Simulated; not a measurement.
Values are calculated unless marked as measured or tabulated.
Mt I, configuration [Rn] 5f13.5 6d7.5 7s2 (fractional occupations, a model configuration). Level of theory: scalar-relativistic Kohn-Sham, PBEsol, spin-polarised, spherical densities, finite nucleus; open shells are filled with parallel spins first (spin-orbit coupling, left out, can overturn this in heavy ions); Fermi nuclear charge, rms radius 6.02 fm (estimated from 0.836 A^(1/3) + 0.57 fm) (a radial shooting solver on a logarithmic mesh with Libxc functionals).

X-ray form factor f0, the Fourier transform of the density (f0(0) = 109):

sin(theta)/lambda (1/angstrom),f0 (electrons)
0.05,107.550
0.1,103.738
0.15,98.683
0.2,93.310
0.25,88.092
0.3,83.193
0.4,74.416
0.5,66.901
0.6,60.509
0.8,50.473
1,43.161
1.25,36.528
1.5,31.510
2,23.692

Time and hardware: the calculation behind this took 0.37 s (wall time) on one thread (processor not recorded).
